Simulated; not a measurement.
Results of a calculation; reference values are marked as such.
Ge, 32 electrons, occupied as [Ar] 3d10 4s2 4p(up 1.5, down 0.5) (fractional occupations, a model configuration).

Level of theory: non-relativistic Kohn-Sham, PBEsol, spin-polarised, spherical densities, point nucleus (a radial shooting solver on a logarithmic mesh with Libxc functionals).

Energy parts (eV):
total: -56467.493
kinetic: 56426.527
electron-nucleus: -135178.016
Hartree: 24382.128
exchange-correlation: -2098.133

Orbitals (lengths in bohr, moments of r in powers of bohr; <r^-3> diverges for s and p1/2; r(90%) holds 90 % of the orbital's charge):
| orbital | occ. | eigenvalue (eV) | <r^4> | r(90%) | <r^-3> |
|---|---|---|---|---|---|
| 1s up | 1 | -10794.16 | 0.00002398 | 0.0852 | - |
| 1s down | 1 | -10794.13 | 0.00002398 | 0.0852 | - |
| 2s up | 1 | -1335.917 | 0.005021 | 0.330 | - |
| 2s down | 1 | -1335.908 | 0.005020 | 0.330 | - |
| 2p up | 3 | -1189.661 | 0.003540 | 0.302 | 938.0 |
| 2p down | 3 | -1189.638 | 0.003540 | 0.302 | 938.0 |
| 3s up | 1 | -162.5448 | 0.3508 | 0.950 | - |
| 3s down | 1 | -162.5137 | 0.3504 | 0.950 | - |
| 3p up | 3 | -114.1449 | 0.4368 | 1.00 | 125.9 |
| 3p down | 3 | -114.1073 | 0.4357 | 1.00 | 126.0 |
| 3d up | 5 | -30.1367 | 1.194 | 1.25 | 14.21 |
| 3d down | 5 | -30.0620 | 1.165 | 1.24 | 14.25 |
| 4s up | 1 | -11.7161 | 48.38 | 3.26 | - |
| 4s down | 1 | -10.9847 | 48.54 | 3.25 | - |
| 4p up | 1.5 | -4.2454 | 178.9 | 4.49 | 5.684 |
| 4p down | 0.5 | -3.4992 | 206.2 | 4.63 | 5.619 |

The highest occupied level is 4p down at -3.499 eV. Summed over all electrons, <r^2> = 41.61 bohr^2, which gives a Langevin (diamagnetic) susceptibility term of -33 x 10^-6 cm^3/mol. Spin moment in Bohr magnetons: 1. Virial ratio -V/T = 2.00073. The density falls to 0.001 e/bohr^3 at r = 4.46 bohr.

The run behind this took 0.22 s of wall time on one thread (processor not recorded).
